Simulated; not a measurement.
Pa2+, 89 electrons, occupied as [Hg] 5f2 6p5 6d1 7p1 (not the ground configuration). Calculated with a radial shooting solver on a logarithmic mesh with Libxc functionals: scalar-relativistic Kohn-Sham, AM05, spin-polarised, spherical densities, finite nucleus; open shells are filled with parallel spins first (spin-orbit coupling, left out, can overturn this in heavy ions); Fermi nuclear charge, rms radius 5.6995 fm.

Local quantities along the radius. ELF = 1/(1 + alpha^2) is the electron localisation function; alpha = (tau - tau_W)/tau_unif compares the Pauli kinetic energy density with that of the uniform gas (summed over spins); -r V(r) is the screened charge that the Kohn-Sham potential of spin up presents (atomic units); s = |grad rho|/(2 (3 pi^2)^(1/3) rho^(4/3)) is the reduced gradient. tau is taken from the large components.

r (bohr),ELF,alpha,-r V(r),s
0.0006479,1.000,0.01826,90.61,1.170
0.0008922,1.000,0.02028,90.45,0.9855
0.001229,0.999,0.02332,90.23,0.8479
0.001692,0.999,0.02805,89.92,0.7499
0.00233,0.999,0.03576,89.51,0.6857
0.003209,0.998,0.04920,88.95,0.6515
0.004419,0.994,0.07468,88.19,0.6453
0.006086,0.984,0.1284,87.19,0.6665
0.008381,0.939,0.2551,85.86,0.7102
0.01154,0.755,0.5694,84.14,0.7449
0.01589,0.425,1.163,81.91,0.6637
0.02189,0.353,1.355,79.10,0.4089
0.03014,0.592,0.8297,75.59,0.2809
0.04151,0.744,0.5866,71.26,0.3661
0.05717,0.565,0.8774,66.05,0.4742
0.07873,0.353,1.353,59.95,0.3104
0.1084,0.627,0.7711,53.04,0.2233
0.1493,0.639,0.7511,45.51,0.4216
0.2056,0.303,1.517,37.61,0.3112
0.2831,0.649,0.7357,29.73,0.1931
0.3899,0.632,0.7637,22.58,0.4697
0.537,0.313,1.482,16.67,0.4481
0.7395,0.638,0.7540,11.96,0.3665
1.018,0.475,1.052,8.326,0.5952
1.402,0.425,1.164,5.867,0.5495
1.931,0.586,0.8413,4.351,0.7875
2.66,0.215,1.913,3.387,1.338
3.663,0.137,2.506,2.934,1.241
5.044,0.289,1.567,2.680,2.034
6.946,0.090,3.181,2.382,5.765
9.566,0.002,22.13,2.207,24.45

On this mesh the ELF has minima near r = 0.019, 0.079, 0.21, 0.54, 1.2, 3.1 bohr, which separate the shells, and maxima near 0.042 (0.74), 0.13 (0.71), 0.33 (0.72), 0.74 (0.64), 1.9 (0.59), 5.0 (0.29).

Self-consistent cycle (total energy in hartree, residual of the potential): 1: -27162.80682, 2e+01; 2: -27174.61469, 9e+00; 3: -27176.41311, 1e+00; 4: -27176.03961, 3e-01; 5: -27176.05180, 1e-01; 6: -27176.05969, 4e-02; 7: -27176.06021, 1e-03; 8: -27176.06025, 7e-04; 9: -27176.06024, 8e-05; 10: -27176.06024, 4e-05; 11: -27176.06024, 6e-06; 12: -27176.06024, 8e-07; 13: -27176.06024, 3e-08; 14: -27176.06024, 1e-08.

Cost: the run behind this needed 0.5 s (wall time) on one thread of Arm Neoverse N1. The host was shared with other jobs.
